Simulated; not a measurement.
`BB(C)C` + `BCl` → `BB(C)BCl` + CH₄  (formal exchange of groups at a B–C bond)

Isolated molecules relaxed with PBE0-D4/def2-TZVP; ΔE leaves out vibrations. CCSD(T)/CBS is the MP2 limit (def2-TZVPP, def2-QZVPP) plus CCSD(T) − MP2 in def2-TZVPP, frozen cores. This one scheme is used for every species. DFT in def2-TZVPP. B3LYP here is the variant with VWN-RPA as its local correlation; programs differ in this. HSE06 is defined as in plane-wave codes. One conformer a species, not always the lowest.

`BB(C)C`:

Cartesian coordinates in Å:
```
B -0.310 0.916 -1.499
B -0.023 0.068 -0.111
C 0.414 -1.444 -0.159
C -0.178 0.746 1.301
H -1.379 0.908 -2.048
H 0.536 1.585 -2.030
H 0.884 -1.780 -1.085
H -0.519 -2.018 -0.057
H 1.041 -1.732 0.691
H 0.831 1.094 1.568
H -0.470 0.038 2.083
H -0.829 1.621 1.346
```

`BCl`:

Z-matrix (Å, degrees):
```
B
Cl 1 1.733
H 1 1.190 2 118.1
H 1 1.190 2 118.1 3 180.0
```

`BB(C)BCl`:

Cartesian coordinates in Å:
```
B -1.161 1.287 0.102
B -0.082 0.058 0.098
C -0.296 -1.288 -0.698
B 1.344 0.276 0.929
Cl 2.733 0.922 0.077
H -1.146 2.153 -0.728
H -1.994 1.385 0.960
H -1.325 -1.503 -0.988
H 0.279 -1.144 -1.625
H 0.136 -2.166 -0.212
H 1.512 0.019 2.085
```

CH₄:

Z-matrix (Å, degrees):
```
C
H 1 1.090
H 1 1.090 2 109.5
H 1 1.090 2 109.5 3 -120.0
H 1 1.090 2 109.5 3 120.0
```

```json
{"level": "LDA (SPW92)", "ΔE (kJ/mol)": "-15.3", "difference from CCSD(T)/CBS": "-11.2"}
{"level": "revPBE-D4", "ΔE (kJ/mol)": "-16.8", "difference from CCSD(T)/CBS": "-12.7"}
{"level": "BLYP-D4", "ΔE (kJ/mol)": "-14.3", "difference from CCSD(T)/CBS": "-10.2"}
{"level": "r2SCAN-D4", "ΔE (kJ/mol)": "-13.3", "difference from CCSD(T)/CBS": "-9.2"}
{"level": "B97M-V", "ΔE (kJ/mol)": "-15.9", "difference from CCSD(T)/CBS": "-11.8"}
{"level": "PBE0-D4", "ΔE (kJ/mol)": "-11.4", "difference from CCSD(T)/CBS": "-7.3"}
{"level": "B3LYP-D4", "ΔE (kJ/mol)": "-9.8", "difference from CCSD(T)/CBS": "-5.7"}
{"level": "r2SCANh-D4", "ΔE (kJ/mol)": "-11.2", "difference from CCSD(T)/CBS": "-7.1"}
{"level": "r2SCAN0-D4", "ΔE (kJ/mol)": "-8.3", "difference from CCSD(T)/CBS": "-4.2"}
{"level": "HSE06-D4", "ΔE (kJ/mol)": "-11.6", "difference from CCSD(T)/CBS": "-7.5"}
{"level": "BHLYP-D4", "ΔE (kJ/mol)": "-4.0", "difference from CCSD(T)/CBS": "0.1"}
{"level": "CAM-B3LYP-D4", "ΔE (kJ/mol)": "-5.0", "difference from CCSD(T)/CBS": "-0.9"}
{"level": "ωB97X-V", "ΔE (kJ/mol)": "-4.6", "difference from CCSD(T)/CBS": "-0.5"}
{"level": "ωB97M-V", "ΔE (kJ/mol)": "-2.8", "difference from CCSD(T)/CBS": "1.3"}
{"level": "PBE-QIDH", "ΔE (kJ/mol)": "-4.1", "difference from CCSD(T)/CBS": "0.0"}
{"level": "PBE", "ΔE (kJ/mol)": "-16.1", "difference from CCSD(T)/CBS": "-12.0"}
{"level": "revPBE", "ΔE (kJ/mol)": "-16.0", "difference from CCSD(T)/CBS": "-11.9"}
{"level": "BLYP", "ΔE (kJ/mol)": "-11.7", "difference from CCSD(T)/CBS": "-7.6"}
{"level": "r2SCAN", "ΔE (kJ/mol)": "-12.8", "difference from CCSD(T)/CBS": "-8.7"}
{"level": "PBE0", "ΔE (kJ/mol)": "-9.8", "difference from CCSD(T)/CBS": "-5.7"}
{"level": "B3LYP", "ΔE (kJ/mol)": "-7.2", "difference from CCSD(T)/CBS": "-3.1"}
{"level": "r2SCANh", "ΔE (kJ/mol)": "-10.6", "difference from CCSD(T)/CBS": "-6.5"}
{"level": "r2SCAN0", "ΔE (kJ/mol)": "-7.6", "difference from CCSD(T)/CBS": "-3.5"}
{"level": "BHLYP", "ΔE (kJ/mol)": "-1.1", "difference from CCSD(T)/CBS": "3.0"}
{"level": "CAM-B3LYP", "ΔE (kJ/mol)": "-3.1", "difference from CCSD(T)/CBS": "1.0"}
{"level": "RPA@PBE/def2-TZVPP", "ΔE (kJ/mol)": "-0.6", "difference from CCSD(T)/CBS": "3.5"}
{"level": "HF/def2-SVP", "ΔE (kJ/mol)": "8.5", "difference from CCSD(T)/CBS": "12.6"}
{"level": "MP2/def2-SVP", "ΔE (kJ/mol)": "1.1", "difference from CCSD(T)/CBS": "5.2"}
{"level": "CCSD/def2-SVP", "ΔE (kJ/mol)": "-0.7", "difference from CCSD(T)/CBS": "3.4"}
{"level": "CCSD(T)/def2-SVP", "ΔE (kJ/mol)": "-2.4", "difference from CCSD(T)/CBS": "1.7"}
{"level": "HF/def2-TZVPP", "ΔE (kJ/mol)": "6.7", "difference from CCSD(T)/CBS": "10.8"}
{"level": "SCS-MP2/def2-TZVPP", "ΔE (kJ/mol)": "1.2", "difference from CCSD(T)/CBS": "5.3"}
{"level": "CCSD/def2-TZVPP", "ΔE (kJ/mol)": "-1.4", "difference from CCSD(T)/CBS": "2.7"}
{"level": "CCSD(T)/def2-TZVPP", "ΔE (kJ/mol)": "-3.4", "difference from CCSD(T)/CBS": "0.7"}
{"level": "HF/def2-QZVPP", "ΔE (kJ/mol)": "7.0", "difference from CCSD(T)/CBS": "11.1"}
{"level": "MP2/def2-QZVPP", "ΔE (kJ/mol)": "-0.6", "difference from CCSD(T)/CBS": "3.5"}
{"level": "SCS-MP2/def2-QZVPP", "ΔE (kJ/mol)": "0.9", "difference from CCSD(T)/CBS": "5.0"}
{"level": "HF/CBS(def2)", "ΔE (kJ/mol)": "7.1", "difference from CCSD(T)/CBS": "11.2"}
{"level": "MP2/CBS(def2)", "ΔE (kJ/mol)": "-1.0", "difference from CCSD(T)/CBS": "3.1"}
{"level": "CCSD/CBS(def2)", "ΔE (kJ/mol)": "-2.1", "difference from CCSD(T)/CBS": "2.0"}
{"level": "CCSD(T)/CBS", "ΔE (kJ/mol)": "-4.1", "difference from CCSD(T)/CBS": "0"}
```

Largest T1 diagnostic among the species: 0.014.

Leaving LDA and LC-ωPBE aside and taking each functional with its dispersion term where it has one, the values, not all of them listed here, spread over 14.9 kJ/mol, from PBE-D4 to ωB97M-V. In def2-TZVPP, CCSD(T) changes the Hartree–Fock value by −10.1 kJ/mol (the triples alone add −2.0 kJ/mol) and MP2 changes it by −7.1 kJ/mol.

CCSD(T)/CBS has its own doubt, a few kJ/mol and more with outer-core shells, so smaller differences from it don't rank the levels.

Wall-clock times of runs on species here (4 to 12 atoms): HSE06-D4/def2-TZVPP single point, 0.65 s on 2 threads; PBE-D4/def2-TZVPP single point (4 runs), 0.3 to 2.6 s each on 2 to 4 threads; B3LYP-D4/def2-TZVPP single point (4 runs), 0.4 to 4.5 s each on 2 to 4 threads; r2SCAN-D4/def2-TZVPP single point (4 runs), 0.6 to 4.8 s each on 2 to 4 threads; wB97M-V/def2-TZVPP single point (4 runs), 0.9 to 12 s each on 2 to 4 threads; PBE0-D4/def2-TZVP vibrational analysis (4 runs), 1.7 s to 2.4 min each on 2 to 4 threads. The processor was Arm Neoverse V2 (where recorded). Some hosts were shared, so the times are rough. The program was a development build.
